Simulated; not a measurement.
Isolated molecules relaxed with PBE0-D4/def2-TZVP; ΔE leaves out vibrations. CCSD(T)/CBS is the MP2 limit (def2-TZVPP, def2-QZVPP) plus CCSD(T) − MP2 in def2-TZVPP, frozen cores. This one scheme is used for every species. DFT in def2-TZVPP. B3LYP here is the variant with VWN-RPA as its local correlation; programs differ in this. For Br outer-core shells are correlated without core-valence functions, which leaves a few kJ/mol of doubt a bond. Scalar relativity is left out up to krypton. One conformer a species, not always the lowest.

Consider the formal exchange of groups at the Si–Br bond: `CC[SiH](F)Br` + BH₃ → `B[SiH](F)CC` + HBr.

`CC[SiH](F)Br`:

Cartesian coordinates in Å:
```
C 0.443 -0.211 1.392
C 0.681 -0.054 -0.110
Si -0.877 0.256 -1.060
F -1.879 -0.969 -0.854
Br -0.445 0.418 -3.225
H 1.383 -0.382 1.921
H -0.215 -1.056 1.604
H -0.016 0.682 1.822
H 1.362 0.780 -0.315
H 1.159 -0.946 -0.528
H -1.597 1.482 -0.648
```

BH₃:

```xyz
4

B     0.000    0.000    0.000
H    -0.669   -0.176   -0.973
H     1.030   -0.588    0.131
H    -0.361    0.765    0.842
```

`B[SiH](F)CC`:

Z-matrix (Å, degrees):
```
Si
F 1 1.613
C 1 1.872 2 107.9
B 1 2.004 2 112.1 3 -124.5
H 1 1.495 2 106.0 3 117.0
C 3 1.527 1 113.4 2 55.2
H 3 1.096 1 108.8 2 -68.1
H 3 1.096 1 107.2 2 177.7
H 4 1.198 1 118.9 2 -179.5
H 4 1.195 1 123.9 2 0.3
H 6 1.093 3 111.3 1 60.3
H 6 1.093 3 111.4 1 -179.6
H 6 1.092 3 111.3 1 -59.5
```

HBr:

Z-matrix (Å, degrees):
```
Br
H 1 1.420
```

```csv
level,ΔE (kJ/mol),difference from CCSD(T)/CBS
PBE-D4,115.1,-15.0
r2SCAN-D4,126.5,-3.6
B3LYP-D4,125.7,-4.4
ωB97X-V,126.4,-3.7
ωB97M-V,131.7,1.6
B2PLYP,129.4,-0.7
PBE,113.6,-16.5
r2SCAN,126.4,-3.7
PBE0,120.8,-9.3
MP2/def2-TZVPP,138.6,8.5
CCSD/def2-TZVPP,125.7,-4.4
CCSD(T)/def2-TZVPP,125.4,-4.7
HF/def2-QZVPP,139.7,9.6
HF/CBS(def2),139.7,9.6
MP2/CBS(def2),143.4,13.3
CCSD/CBS(def2),130.4,0.3
CCSD(T)/CBS,130.1,0
```

Largest T1 diagnostic among the species: 0.011.

From PBE to PBE0 (25 % exact exchange), in def2-TZVPP and without D4, ΔE moves by +7.2 kJ/mol.

CCSD(T)/CBS has its own doubt, a few kJ/mol and more with outer-core shells, so smaller differences from it don't rank the levels.

Wall times of runs on species here (2 to 13 atoms): B97M-V/def2-TZVPP single point (2 runs), 1.1 to 1.4 s each on 2 threads; PBE0-D4/def2-TZVPP single point (4 runs), 0.45 to 6.5 s each on 2 to 4 threads; r2SCAN-D4/def2-TZVPP single point (4 runs), 0.9 to 8.6 s each on 2 to 4 threads; CCSD(T)/def2-QZVPP single point (2 runs), 4.6 to 6.5 s each on 2 threads; wB97M-V/def2-TZVPP single point (4 runs), 1.5 to 22 s each on 2 to 4 threads; MP2/def2-QZVPP single point (2 runs), 12 to 23 s each on 2 to 4 threads, plus one NVIDIA H100 GPU for one of the runs. They ran on AMD EPYC 7R13 or Arm Neoverse V2 (where recorded). Some hosts and some GPUs were shared, and the program was a development build.
